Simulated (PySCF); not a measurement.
# C₆ coefficients of unlike pairs at UHF

Calculated with PySCF 2.14 from the dipole response of each species, C₆(A,B) = (3/π) ∫ α_A(iu) α_B(iu) du, in atomic units, from isotropic polarisabilities. For ions this is the dispersion term alone; charge-induced terms of lower order in 1/R come first.

```
species           configuration                                        basis      relativity  α (bohr³)  C₆ (like pair)
     Mn       [Ar] 3d5 4s2 (6S)                  aug-cc-pVTZ-DK (8s7p5d3f2g)   spin-free X2C      101.4            1003
     Rn               [Rn] (1S)                aug-cc-pVQZ-DK3 (10s9p7d4f2g)   spin-free X2C      32.71           396.1
   Os²⁺      [Xe] 4f14 5d6 (5D)  aug-cc-pVQZ-PP with ECP60MDF (7s7p6d4f3g2h)  core potential      10.46           65.58
   Kr³⁺  [Ar] 3d10 4s2 4p3 (4S)                       def2-TZVPPD (7s6p5d1f)            none      5.810           22.49
```

Estimate C₆ for Os²⁺ with Mn.

The integral gives 193.6. The combination rule 2 C_A C_B / (C_A α_B/α_A + C_B α_A/α_B) gives 178.0 and the geometric mean 256.5.

No spin-orbit coupling is included.

The other pairs:

| pair | C₆ |
| --- | --- |
| Rn, Mn | 543.1 |
| Kr³⁺, Mn | 111.3 |
| Kr³⁺, Rn | 91.51 |
| Os²⁺, Rn | 156.4 |
| Kr³⁺, Os²⁺ | 38.32 |
